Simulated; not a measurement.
Question: Charge is removed step by step from the 4p level of the bromine ion Br+, starting from [Ar] 3d10 4s2 4p4. Code: a radial shooting solver on a logarithmic mesh with Libxc functionals. Model: scalar-relativistic Kohn-Sham, r2SCAN, spin-unpolarised, spherical densities, finite nucleus; meta-GGA in the generalised Kohn-Sham scheme; Fermi nuclear charge, rms radius 4.1629 fm. At the starting occupation the eigenvalue is -17.797 eV. Estimate the energy to remove one whole electron from this level, the eigenvalue at the end, and how far E(n) bends from a straight line.

Answer: Delta-SCF 23.067 eV; final eigenvalue -28.502 eV; the deviation from the straight line is -1.339 eV at 0.5 electron removed, the largest on the grid computed. Slater's transition state (half an electron removed) gives 23.031 eV. Integrating minus the eigenvalue over the occupation (Janak's theorem) gives 23.071 eV. In this scalar-relativistic scheme the density is built from large components alone, so the theorem holds only approximately. The mean slope of the eigenvalue, de/dn, is 10.7 eV per electron. Ionisation energy of Br+ in the NIST Atomic Spectra Database: 21.591 eV (measured).

Beside tabulated values, note that spin-unpolarised runs miss the spin-polarisation part of the exchange energy of open shells.

Time and hardware: 9 timed runs behind this took 0.07 to 0.08 s of wall time each (median 0.08 s), on one thread (processor not recorded).
